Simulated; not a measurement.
The numbers below are computed, except where a source is named.
Species: Np. Configuration: [Rn] 5f4 6d1 7s2 (the NIST ground configuration). Code: a radial shooting solver on a logarithmic mesh with Libxc functionals. Model: Dirac Kohn-Sham, PBE, spin-unpolarised, spherical densities, finite nucleus; open shells fill j = l - 1/2 first; Fermi nuclear charge, rms radius 5.7436 fm.

Unscreened Slater integrals over Kohn-Sham orbitals (cm^-1). Large and small components are both included. Empty in this configuration: 5f7/2.

\begin{tabular}{lr}
integral & value \\ \hline
F0(6d3/2,6d3/2) & 63584 \\
F2(6d3/2,6d3/2) & 32028 \\
F0(6d3/2,7s1/2) & 54164 \\
G2(6d3/2,7s1/2) & 21043 \\
F0(6d3/2,5f5/2) & 80644 \\
F2(6d3/2,5f5/2) & 25910 \\
G1(6d3/2,5f5/2) & 17343 \\
G3(6d3/2,5f5/2) & 12148 \\
F0(6d3/2,6p3/2) & 77223 \\
F2(6d3/2,6p3/2) & 34781 \\
G1(6d3/2,6p3/2) & 38209 \\
G3(6d3/2,6p3/2) & 23579 \\
F0(6d3/2,5f7/2) & 80177 \\
F2(6d3/2,5f7/2) & 26471 \\
G3(6d3/2,5f7/2) & 12911 \\
G5(6d3/2,5f7/2) & 9431.2 \\
F0(7s1/2,7s1/2) & 49192 \\
F0(7s1/2,5f5/2) & 62216 \\
G3(7s1/2,5f5/2) & 4077.9 \\
F0(7s1/2,6p3/2) & 60588 \\
G1(7s1/2,6p3/2) & 6670.3 \\
F0(7s1/2,5f7/2) & 61999 \\
G3(7s1/2,5f7/2) & 4437.4 \\
F0(5f5/2,5f5/2) & 144180 \\
F2(5f5/2,5f5/2) & 70050 \\
F4(5f5/2,5f5/2) & 45173 \\
F0(5f5/2,6p3/2) & 118220 \\
F2(5f5/2,6p3/2) & 52756 \\
G2(5f5/2,6p3/2) & 36420 \\
G4(5f5/2,6p3/2) & 26494 \\
F0(5f5/2,5f7/2) & 141750 \\
F2(5f5/2,5f7/2) & 68666 \\
F4(5f5/2,5f7/2) & 44222 \\
G2(5f5/2,5f7/2) & 68588 \\
G4(5f5/2,5f7/2) & 44183 \\
G6(5f5/2,5f7/2) & 32219 \\
F0(6p3/2,6p3/2) & 106370 \\
F2(6p3/2,6p3/2) & 57962 \\
F0(6p3/2,5f7/2) & 116920 \\
F2(6p3/2,5f7/2) & 52830 \\
G2(6p3/2,5f7/2) & 37446 \\
G4(6p3/2,5f7/2) & 27075 \\
F0(5f7/2,5f7/2) & 139420 \\
F2(5f7/2,5f7/2) & 67390 \\
F4(5f7/2,5f7/2) & 43355 \\
F6(5f7/2,5f7/2) & 31597 \\
\end{tabular}

The calculation behind this took 0.28 s of wall time on one thread of Arm Neoverse N1. The host was shared with other jobs.
